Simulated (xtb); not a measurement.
xtb input (GFN2-xTB):

```bash
xtb mol.xyz --gfn 2 --sp --chrg -1 --uhf 0
```
mol.xyz:
```
3

B     -0.00000000    -0.00000000    -0.58802649
N      0.00000000     0.00000000     0.67320422
H     -0.00000000    -0.00000000    -1.77229711
```

Output:

```
-----------------------------------------------------------
     |                   =====================                   |
     |                           x T B                           |
     |                   =====================                   |
     |                         S. Grimme                         |
     |          Mulliken Center for Theoretical Chemistry        |
     |                    University of Bonn                     |
      -----------------------------------------------------------

   xtb is free software: you can redistribute it and/or modify it under
   the terms of the GNU Lesser General Public License as published by
   the Free Software Foundation, either version 3 of the License, or
   (at your option) any later version.

   xtb is distributed in the hope that it will be useful,
   but WITHOUT ANY WARRANTY; without even the implied warranty of
   MERCHANTABILITY or FITNESS FOR A PARTICULAR PURPOSE.  See the
   GNU Lesser General Public License for more details.

   Cite this work as:
   * C. Bannwarth, E. Caldeweyher, S. Ehlert, A. Hansen, P. Pracht,
     J. Seibert, S. Spicher, S. Grimme, WIREs Comput. Mol. Sci., 2020, 11,
     e01493. DOI: 10.1002/wcms.1493

   for GFN2-xTB:
   * C. Bannwarth, S. Ehlert and S. Grimme., J. Chem. Theory Comput., 2019,
     15, 1652-1671. DOI: 10.1021/acs.jctc.8b01176
   for GFN1-xTB:
   * S. Grimme, C. Bannwarth, P. Shushkov, J. Chem. Theory Comput., 2017,
     13, 1989-2009. DOI: 10.1021/acs.jctc.7b00118
   for GFN0-xTB:
   * P. Pracht, E. Caldeweyher, S. Ehlert, S. Grimme, ChemRxiv, 2019, preprint.
     DOI: 10.26434/chemrxiv.8326202.v1
   for GFN-FF:
   * S. Spicher and S. Grimme, Angew. Chem. Int. Ed., 2020, 59, 15665-15673.
     DOI: 10.1002/anie.202004239

   for ALPB and GBSA implicit solvation:
   * S. Ehlert, M. Stahn, S. Spicher, S. Grimme, J. Chem. Theory Comput.,
     2021, 17, 4250-4261. DOI: 10.1021/acs.jctc.1c00471

   for ddCOSMO and CPCM-X implicit solvation:
   * M. Stahn, S. Ehlert, S. Grimme, J. Phys. Chem. A,
     2023, XX, XXXX-XXXX. DOI: 10.1021/acs.jpca.3c04382

   for DFT-D4:
   * E. Caldeweyher, C. Bannwarth and S. Grimme, J. Chem. Phys., 2017,
     147, 034112. DOI: 10.1063/1.4993215
   * E. Caldeweyher, S. Ehlert, A. Hansen, H. Neugebauer, S. Spicher,
     C. Bannwarth and S. Grimme, J. Chem. Phys., 2019, 150, 154122.
     DOI: 10.1063/1.5090222
   * E. Caldeweyher, J.-M. Mewes, S. Ehlert and S. Grimme, Phys. Chem. Chem. Phys.
     2020, 22, 8499-8512. DOI: 10.1039/D0CP00502A

   for sTDA-xTB:
   * S. Grimme and C. Bannwarth, J. Chem. Phys., 2016, 145, 054103.
     DOI: 10.1063/1.4959605

   in the mass-spec context:
   * V. Asgeirsson, C. Bauer and S. Grimme, Chem. Sci., 2017, 8, 4879.
     DOI: 10.1039/c7sc00601b
   * J. Koopman and S. Grimme, ACS Omega 2019, 4, 12, 15120-15133.
     DOI: 10.1021/acsomega.9b02011

   for metadynamics refer to:
   * S. Grimme, J. Chem. Theory Comput., 2019, 155, 2847-2862
     DOI: 10.1021/acs.jctc.9b00143

   for SPH calculations refer to:
   * S. Spicher and S. Grimme, J. Chem. Theory Comput., 2021, 17, 1701-1714
     DOI: 10.1021/acs.jctc.0c01306

   for ONIOM refer to:
   * C. Plett, A. Katbashev, S. Ehlert, S. Grimme, M. Bursch,
     Phys. Chem. Chem. Phys., 2023, 25, 17860-17868. DOI: 10.1039/D3CP02178E

   for DIPRO refer to:
   * J. Kohn, N. Gildemeister, S. Grimme, D. Fazzi, A. Hansen,
     J. Chem. Phys., 2023, just accepted.

   for PTB refer to:
   * S. Grimme, M. Mueller, A. Hansen, J. Chem. Phys., 2023, 158, 124111.
     DOI: 10.1063/5.0137838

   with help from (in alphabetical order)
   P. Atkinson, C. Bannwarth, F. Bohle, G. Brandenburg, E. Caldeweyher
   M. Checinski, S. Dohm, S. Ehlert, S. Ehrlich, I. Gerasimov, C. Hölzer
   A. Katbashev, J. Kohn, J. Koopman, C. Lavigne, S. Lehtola, F. März, M. Müller,
   F. Musil, H. Neugebauer, J. Pisarek, C. Plett, P. Pracht, F. Pultar,
   J. Seibert, P. Shushkov, S. Spicher, M. Stahn, M. Steiner, T. Strunk,
   J. Stückrath, T. Rose, and J. Unsleber

   ID    Z sym.   atoms
    1    5 B      1
    2    7 N      2
    3    1 H      3

           -------------------------------------------------
          |                Calculation Setup                |
           -------------------------------------------------

           -------------------------------------------------
          |                 G F N 2 - x T B                 |
           -------------------------------------------------

        Reference                      10.1021/acs.jctc.8b01176
      * Hamiltonian:
        H0-scaling (s, p, d)           1.850000    2.230000    2.230000
        zeta-weighting                 0.500000
      * Dispersion:
        s8                             2.700000
        a1                             0.520000
        a2                             5.000000
        s9                             5.000000
      * Repulsion:
        kExp                           1.500000    1.000000
        rExp                           1.000000
      * Coulomb:
        alpha                          2.000000
        third order                    shell-resolved
        anisotropic                    true
        a3                             3.000000
        a5                             4.000000
        cn-shift                       1.200000
        cn-exp                         4.000000
        max-rad                        5.000000

          ...................................................
          :                      SETUP                      :
          :.................................................:
          :  # basis functions                   9          :
          :  # atomic orbitals                   9          :
          :  # shells                            5          :
          :  # electrons                        10          :
          :  max. iterations                   250          :
          :  Hamiltonian                  GFN2-xTB          :
          :  restarted?                      false          :
          :  GBSA solvation                  false          :
          :  PC potential                    false          :
          :  electronic temp.          300.0000000     K    :
          :  accuracy                    1.0000000          :
          :  -> integral cutoff          0.2500000E+02      :
          :  -> integral neglect         0.1000000E-07      :
          :  -> SCF convergence          0.1000000E-05 Eh   :
          :  -> wf. convergence          0.1000000E-03 e    :
          :  Broyden damping             0.4000000          :
          :  net charge                         -1          :
          :  unpaired electrons                  0          :
          ...................................................

 iter      E             dE          RMSdq      gap      omega  full diag
   1     -4.5676929 -0.456769E+01  0.156E+01    7.96       0.0  T
   2     -4.3965280  0.171165E+00  0.164E+01    5.03       1.0  T
   3     -4.7847537 -0.388226E+00  0.843E+00    6.70       1.0  T
   4     -4.8274935 -0.427398E-01  0.268E+00    5.72       1.0  T
   5     -4.7438726  0.836209E-01  0.502E+00    6.90       1.0  T
   6     -4.8431310 -0.992584E-01  0.587E-01    5.98       1.0  T
   7     -4.8431384 -0.741462E-05  0.518E-01    5.99       1.0  T
   8     -4.8431961 -0.576704E-04  0.336E-02    5.97       1.7  T
   9     -4.8431991 -0.306148E-05  0.135E-02    5.98       4.3  T
  10     -4.8431997 -0.614081E-06  0.415E-03    5.97      13.9  T
  11     -4.8431998 -0.412665E-07  0.215E-03    5.97      26.9  T
  12     -4.8431998 -0.952085E-08  0.368E-04    5.97     157.0  T
  13     -4.8431998 -0.378660E-09  0.931E-06    5.97    6199.6  T

   *** convergence criteria satisfied after 13 iterations ***

         #    Occupation            Energy/Eh            Energy/eV
      -------------------------------------------------------------
         1        2.0000           -0.2161394              -5.8815
         2        2.0000           -0.1837465              -5.0000
         3        2.0000           -0.0439643              -1.1963
         4        2.0000           -0.0439643              -1.1963
         5        2.0000           -0.0244637              -0.6657 (HOMO)
         6                          0.1950628               5.3079 (LUMO)
         7                          0.1950628               5.3079
         8                          0.4553819              12.3916
         9                          1.2649988              34.4224
      -------------------------------------------------------------
                  HL-Gap            0.2195265 Eh            5.9736 eV
             Fermi-level            0.0852995 Eh            2.3211 eV

 SCC (total)                   0 d,  0 h,  0 min,  0.003 sec
 SCC setup                      ...        0 min,  0.000 sec (  6.306%)
 Dispersion                     ...        0 min,  0.000 sec (  1.642%)
 classical contributions        ...        0 min,  0.000 sec (  1.092%)
 integral evaluation            ...        0 min,  0.000 sec (  8.719%)
 iterations                     ...        0 min,  0.002 sec ( 65.961%)
 molecular gradient             ...        0 min,  0.000 sec ( 11.079%)
 printout                       ...        0 min,  0.000 sec (  4.512%)

         :::::::::::::::::::::::::::::::::::::::::::::::::::::
         ::                     SUMMARY                     ::
         :::::::::::::::::::::::::::::::::::::::::::::::::::::
         :: total energy              -4.774026397882 Eh    ::
         :: gradient norm              0.026360105874 Eh/a0 ::
         :: HOMO-LUMO gap              5.973618949631 eV    ::
         ::.................................................::
         :: SCC energy                -4.843199797285 Eh    ::
         :: -> isotropic ES            0.233978159978 Eh    ::
         :: -> anisotropic ES          0.012429430587 Eh    ::
         :: -> anisotropic XC          0.006710708250 Eh    ::
         :: -> dispersion             -0.001373823385 Eh    ::
         :: repulsion energy           0.069173399403 Eh    ::
         :: add. restraining           0.000000000000 Eh    ::
         :: total charge              -1.000000000000 e     ::
         :::::::::::::::::::::::::::::::::::::::::::::::::::::

           -------------------------------------------------
          |                Property Printout                |
           -------------------------------------------------

    * Orbital Energies and Occupations

         #    Occupation            Energy/Eh            Energy/eV
      -------------------------------------------------------------
         1        2.0000           -0.2161394              -5.8815
         2        2.0000           -0.1837465              -5.0000
         3        2.0000           -0.0439643              -1.1963
         4        2.0000           -0.0439643              -1.1963
         5        2.0000           -0.0244637              -0.6657 (HOMO)
         6                          0.1950628               5.3079 (LUMO)
         7                          0.1950628               5.3079
         8                          0.4553819              12.3916
         9                          1.2649988              34.4224
      -------------------------------------------------------------
                  HL-Gap            0.2195265 Eh            5.9736 eV
             Fermi-level            0.0852995 Eh            2.3211 eV

     #   Z          covCN         q      C6AA      α(0)
     1   5 B        1.775     0.163    39.247    13.200
     2   7 N        0.841    -0.813    45.522     9.809
     3   1 H        0.934    -0.350    33.368     9.032

 Mol. C6AA /au·bohr⁶  :        347.237991
 Mol. C8AA /au·bohr⁸  :       8187.089915
 Mol. α(0) /au        :         32.040729

Wiberg/Mayer (AO) data.
Note: The following floating-point exceptions are signalling: IEEE_DENORMAL
normal termination of xtb
largest (>0.10) Wiberg bond orders for each atom

 ---------------------------------------------------------------------------
     #   Z sym  total        # sym  WBO       # sym  WBO       # sym  WBO
 ---------------------------------------------------------------------------
     1   5 B    3.576 --     2 N    2.722     3 H    0.854
     2   7 N    2.746 --     1 B    2.722
     3   1 H    0.878 --     1 B    0.854
 ---------------------------------------------------------------------------

Topologies differ in total number of bonds
Writing topology from bond orders to xtbtopo.mol

molecular dipole:
                 x           y           z       tot (Debye)
 q only:        0.000       0.000      -0.044
   full:       -0.000       0.000      -0.833       2.116
molecular quadrupole (traceless):
                xx          xy          yy          xz          yz          zz
 q only:        2.519       0.000       2.519       0.000       0.000      -5.037
  q+dip:        1.320       0.000       1.320      -0.000       0.000      -2.641
   full:        2.341      -0.000       2.341      -0.000       0.000      -4.682

           -------------------------------------------------
          | TOTAL ENERGY               -4.774026397882 Eh   |
          | GRADIENT NORM               0.026360105874 Eh/α |
          | HOMO-LUMO GAP               5.973618949631 eV   |
           -------------------------------------------------

------------------------------------------------------------------------
------------------------------------------------------------------------
 total:
 SCF:
```
